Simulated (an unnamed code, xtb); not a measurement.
Two structures of CH4BrSi2

Structure a is a doublet given by its coordinates and structure b is `Br[Si]1C[SiH2]1`, a doublet. Both are isolated molecules in the gas phase, relaxed with PBE0-D3(BJ)/def2-SVP.

a (Å):

```yaml
atoms:
  - { symbol: C, position_ang: [-0.8298, 1.7161, -0.6285] }
  - { symbol: Br, position_ang: [2.7503, 0.9521, -1.4855] }
  - { symbol: Si, position_ang: [-0.0985, 0.1754, 0.1461] }
  - { symbol: Si, position_ang: [2.0278, -0.7085, -0.0690] }
  - { symbol: H, position_ang: [-1.7074, 1.4568, -1.2426] }
  - { symbol: H, position_ang: [-0.0803, 2.2126, -1.2616] }
  - { symbol: H, position_ang: [-1.1636, 2.4170, 0.1537] }
  - { symbol: H, position_ang: [-1.1068, -0.5205, 1.0130] }
```

Close contacts (Å): C1–Si3 1.87, Br2–Si4 2.30, Si3–Si4 2.31, C1–H5 1.10, C1–H6 1.10, C1–H7 1.10, Si3–H8 1.50.

b (Å):

```xyz
8

C    -0.4668    0.1532    0.8967
Br    2.3617   -1.4219    0.0051
Si    1.1988    0.5037    0.0649
Si   -0.8340    0.3118   -0.9914
H    -1.1653   -0.9337   -1.7336
H    -0.6744   -0.7952    1.4108
H    -1.6550    1.4835   -1.4005
H    -0.9044    1.0073    1.4386
```

Task: Estimate E(b) − E(a) at the level CCSD(T)/def2-SVP + ΔMP2/def2-TZVPP.

Result: Calculated at CCSD(T)/def2-SVP + ΔMP2/def2-TZVPP: E(b) − E(a) = +0.178 eV, so structure a lies lower.

Level by level:

```csv
level,geometry,E(b) − E(a) (eV),departure from the last row (eV),"job, with rough time for the two"
PBE0-D3(BJ)/def2-SVP,PBE0-D3(BJ)/def2-SVP,+0.184,+0.005,"optimisation, 82 s"
HF/def2-SVP,PBE0-D3(BJ)/def2-SVP,+0.279,+0.101,part of the CCSD(T) run
MP2/def2-SVP,PBE0-D3(BJ)/def2-SVP,+0.134,−0.044,part of the CCSD(T) run
CCSD(T)/def2-SVP,PBE0-D3(BJ)/def2-SVP,+0.239,+0.061,single point
CCSD(T)/def2-SVP + ΔMP2/def2-TZVPP,PBE0-D3(BJ)/def2-SVP,+0.178,,"single point, 69 s"
```

The levels shown agree on the order. The largest departure from CCSD(T)/def2-SVP + ΔMP2/def2-TZVPP is that of HF/def2-SVP, 0.101 eV. Levels run at GFN2-xTB geometries aren't shown. The last row adds to CCSD(T) the change of the MP2 difference between the two basis sets, here −0.061 eV.

With harmonic frequencies from PBE0-D3(BJ)/def2-SVP (ideal gas, rigid rotor, one conformer each, 298.15 K, 1 atm): on the last row, ΔE + ΔZPE = +0.114, ΔH = +0.091, ΔG = +0.163 eV.

Open shells are spin-unrestricted. The correlated steps freeze 20 core orbitals; the filled d shell of Br is correlated, in a basis made for valence electrons. Mirror images aren't counted in ΔG. Codes used: unnamed code; the last row on 2 threads of Intel(R) Xeon(R) Platinum 8375C CPU @ 2.90GHz (Ice Lake) on a shared host.
